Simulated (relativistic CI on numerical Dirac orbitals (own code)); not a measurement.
**Cf66+: q coefficients and field-shift factors**

Calculated at this level of theory: Dirac-Coulomb-Breit CI, separate exchange-only KLI orbitals for each configuration, derivatives by finite differences, unscaled Slater integrals, QED left out (own radial code, finite nucleus).

Configurations in the expansion (outside the closed core [Ar] 3d10): 4s²4p², 4s²4p4d, 4s4p³, 4s²4d², 4p⁴, 4s²4p4f, 4s4p²4d, 4s²4f². Levels of other configurations are missing.

With x = (α/α₀)² − 1 an excitation energy changes as ω = ω₀ + qx; K = 2q/ω₀ is the relative enhancement. Terms are leading LS components, so labels can repeat. The field-shift factor is F = δν/δ⟨r²⟩ for the transition from the lowest level.

Lowest level 4s²4p² ³P0.

```tsv
Level	ω₀ (cm⁻¹)	q (cm⁻¹)	K	F (GHz/fm²)
4s²4p² ³P1	3507497	5.248e+06	2.99	-3830
4s²4p² ¹D2	3558162	5.241e+06	2.95	-3830
4s4p³ ³P°2	4888625	5.665e+06	2.32	-26700
4s4p³ ³D°1	5071805	5.64e+06	2.22	-25400
4s²4p4d ³F°2	5470975	5.383e+06	1.97	-3730
4s²4p4d ³D°1	5724355	5.418e+06	1.89	-5180
4s²4p4d ³P°2	6304708	6.144e+06	1.95	-3910
4s²4p4d ³F°3	6317042	6.153e+06	1.95	-3640
4s4p²4d ³D1	6847708	5.821e+06	1.7	-26900
4s4p²4d ³D2	6898987	5.833e+06	1.69	-26900
4s²4p² ³P2	7106293	1.049e+07	2.95	-7810
4s²4p² ¹S0	7218462	1.05e+07	2.91	-7790
4s4p²4d ³D3	7643683	6.576e+06	1.72	-26500
```

At this charge energies of transitions that change n are usually good to better than 1 %, and those within a shell (Δn = 0) to a few per cent.
